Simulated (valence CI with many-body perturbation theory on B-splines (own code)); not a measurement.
**Energy levels of Rf81+**

Method: valence CI with perturbative core correlation (CI+MBPT): five valence electrons over a frozen Dirac-Fock core [Ar], radial functions for each j: 7 s, 7 p, 8 d, 6 f, 4 g, 1 h, with the one-electron correlation potential Σ1, the two-electron term Σ2, the three-electron term Σ3, Breit, model QED; selected CI, second order for the rest, scaled by the run's own slope (own B-spline code, finite nucleus).

The last digits are not significant, and no measured levels were compared; by estimate large intervals hold to a few tenths of a per cent, small ones and those within an open d or f shell to about a per cent. The list stops below the first excitations out of the core. Only levels of the ground parity were solved; by the run's estimate the other parity begins above the list, which can be wrong where configurations are misplaced.

Levels 1 to 9 of 9, with energies above the lowest level, (3d3/2^4 3d5/2) J=5/2. "Leading %" is the weight of the configuration and term that name the level; weights of strongly mixed levels are sums over their largest components and can fall short, so below about 35 % the name and the second component can differ from the true leading terms, or belong to a minority configuration. In the jj column 3d3/2^4 stands for four electrons in 3d with j = 3/2. Lifetimes count E1, E2, E3, M1 and M2 decay at the calculated energies, and are blank where another channel may lead or the interval is too uncertain; long ones can be off by a factor of two.

| No. | Configuration | Term | J | E (× 10³ cm⁻¹) | Leading % | Lifetime | Second component | Leading jj |
| --- | --- | --- | --- | --- | --- | --- | --- | --- |
| 1 | 3d⁵ | ²D | 5/2 | 0.00 | 29 |  | 21 % 3d⁵ ²F | 3d3/2^4 3d5/2 (100 %) |
| 2 | 3d⁵ | ⁶S | 5/2 | 2692.3 | 27 | 1.87 ns | 26 % 3d⁵ ⁴P | 3d3/2^3 3d5/2^2 (100 %) |
| 3 | 3d⁵ | ²H | 11/2 | 2806.6 | 48 |  | 26 % 3d⁵ ⁴G | 3d3/2^3 3d5/2^2 (100 %) |
| 4 | 3d⁵ | ⁴G | 7/2 | 2814.6 | 29 | 4.60 ns | 28 % 3d⁵ ²F | 3d3/2^3 3d5/2^2 (100 %) |
| 5 | 3d⁵ | ⁴D | 3/2 | 2856.3 | 36 | 2.21 ns | 25 % 3d⁵ ⁴P | 3d3/2^3 3d5/2^2 (100 %) |
| 6 | 3d⁵ | ²G | 9/2 | 2898.6 | 39 | 6.95 μs | 23 % 3d⁵ ⁴F | 3d3/2^3 3d5/2^2 (100 %) |
| 7 | 3d⁵ | ²D | 5/2 | 2962.1 | 44 | 306 ns | 22 % 3d⁵ ²F | 3d3/2^3 3d5/2^2 (100 %) |
| 8 | 3d⁵ | ²F | 7/2 | 3009.6 | 38 | 69.6 ns | 38 % 3d⁵ ²G | 3d3/2^3 3d5/2^2 (100 %) |
| 9 | 3d⁵ | ²S | 1/2 | 3047.3 | 38 | 1.91 μs | 29 % 3d⁵ ⁴P | 3d3/2^3 3d5/2^2 (99 %) |

The ionisation energy to 3d⁴ ³P0 of the next ion comes out as 11179 eV (NIST: 11180 ± 160 eV (theoretical)). All 9 levels together are meant to be complete up to 3219.4 × 10³ cm⁻¹.

Run time: the calculation behind this took 32 s of wall time on one thread of Arm Neoverse V1. The host was shared, so the time is rough.
